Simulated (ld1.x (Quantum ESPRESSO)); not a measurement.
Pb TM semilocal: all-electron and pseudo phase curves

```
Element                 : lead (Pb)
Generator               : ld1.x (Quantum ESPRESSO) 7.5
Type                    : norm-conserving Troullier–Martins (semilocal form)
Functional              : PBEsol
Relativity              : scalar-relativistic
Frozen core             : [Xe] 4f14 5d10
Valence charge          : 4
Reference configuration : 6s2 6p0.5 (charge +1.5)
Partial waves           : 6p (bound): rc 2.65 bohr; 6s (bound): rc 2.05 bohr
Local potential         : the s channel
Core correction         : a·sin(br)/r model core, default radius (core density twice the valence density)
```

The phase is arctan(r·u′/u) with u = r·R(r), unwrapped; energies in Ry, scanned from -4 to 5 Ry. A pole is an energy at which the radial function vanishes at the test radius. The pseudo phase is shifted by a multiple of π to meet the all-electron one at the reference energy, and phase errors are pseudo minus all-electron; the curves can meet again beyond the range given. Levels narrower than the energy grid can be missing from the lists of poles.

| channel | radius (bohr) | reference energy (Ry) | poles, all-electron | poles, pseudo | unbroken range about the reference energy with phases within 0.05 rad | phase error 1 Ry above the reference energy (rad) |
| --- | --- | --- | --- | --- | --- | --- |
| s | 2.89 | -1.71 | -0.98 | -0.98, 4.83 | below 1.1 | -0.002 |
| p | 2.89 | -0.99 | 0.47 | 0.43 | below 1.9 | -0.005 |

Phases in the p channel:

```csv
E (Ry),all-electron,pseudo
-4.00,1.352,1.351
-3.52,1.327,1.326
-3.04,1.291,1.290
-2.56,1.234,1.232
-2.08,1.126,1.123
-1.60,0.848,0.845
-1.12,-0.209,-0.209
-0.64,-1.177,-1.179
-0.16,-1.436,-1.439
0.32,-1.546,-1.553
0.80,-1.615,-1.626
1.28,-1.671,-1.690
1.76,-1.729,-1.767
2.24,-1.803,-1.891
2.72,-1.926,-2.208
3.20,-2.207,-3.433
3.68,-3.107,-4.282
4.16,-4.082,-4.499
4.64,-4.389,-4.593
```

Run time: the run behind this took 1.8 s on one thread (processor not recorded).
